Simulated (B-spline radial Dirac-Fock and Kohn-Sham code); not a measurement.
**Core and valence levels of Lr⁵²⁺**

System: Lr⁵²⁺, configuration 1s2 2s2 2p6 3s2 3p6 3d10 4s2 4p6 4d10 4f5; nuclear rms radius 5.9465 fm (A = 266).

The run's input, task.json:

```json
{"items": [{
  "Z": 103,
  "q": 52,
  "cfg": [[1, 0, 2], [2, 0, 2], [2, 1, 6], [3, 0, 2], [3, 1, 6], [3, 2, 10], [4, 0, 2], [4, 1, 6], [4, 2, 10], [4, 3, 5]],
  "A": 266,
  "rrms": 5.9465,
  "do": ["binding"]
}]}
```

Run with: `python xray_run.py task.json out`

Method: Dirac-Fock (average of configuration) total-energy differences with a finite nucleus, the Breit interaction including its frequency dependence, and self-energy and vacuum-polarisation corrections. Computed with a radial atomic solver. Electron correlation is not included. Energies are counted from the vacuum level.

All terms are in eV, carry their sign (relaxation lowers the binding energy) and add up to the binding energy; ⟨r⟩ is the mean radius of the orbital in the initial state.

```csv
subshell,−ε (Koopmans),relaxation,Breit,self-energy,vacuum polarisation,binding energy,⟨r⟩ (bohr)
K (1s),156692.2,-86.05,-718.96,-550.78,164.87,155501.2,0.011
L1 (2s),32825.7,-39.82,-96.69,-98.15,29.01,32620.1,0.047
L2 (2p1/2),31849.7,-46.49,-159.77,-15.18,5.25,31633.6,0.037
L3 (2p3/2),25010.5,-37.87,-77.36,-9.24,-0.76,24885.3,0.049
M1 (3s),10462.6,-14.22,-21.34,-23.34,7.02,10410.7,0.123
M2 (3p1/2),10017.2,-15.80,-34.77,-4.33,1.43,9963.7,0.114
M3 (3p3/2),8361.1,-12.38,-16.30,-2.72,-0.23,8329.5,0.135
M4 (3d3/2),7685.4,-15.47,-15.08,1.19,-0.26,7655.7,0.116
M5 (3d5/2),7376.3,-14.34,-10.37,0.44,-0.24,7351.8,0.121
N1 (4s),4462.0,-2.76,-6.54,-7.15,2.16,4447.7,0.256
N2 (4p1/2),4253.4,-3.00,-10.35,-1.30,0.45,4239.2,0.251
N3 (4p3/2),3742.4,-2.17,-4.65,-0.85,-0.07,3734.7,0.283
N4 (4d3/2),3419.8,-2.52,-4.11,0.32,-0.08,3413.4,0.273
N5 (4d5/2),3325.8,-2.24,-2.72,0.11,-0.07,3320.8,0.282
"N6,7 (4f)",2933.6,-2.85,-0.98,0.28,-0.05,2930.0,0.259
```

For the deepest level, K (1s), the Breit terms make up -0.462 % of the binding energy, QED -0.248 % and orbital relaxation -0.055 %.

Spin-orbit splittings: 2p 6748.3 eV, 3p 1634.2 eV, 3d 304.0 eV, 4p 504.5 eV, 4d 92.62 eV.

Going to the tabulated ground configuration of the next ion removes an electron from N6,7 (4f), computed at 2930.0 eV. NIST lists 2860 ± 150 eV as the ionisation energy of this species (theoretical), -69.96 eV from the computed value, within the stated uncertainty.
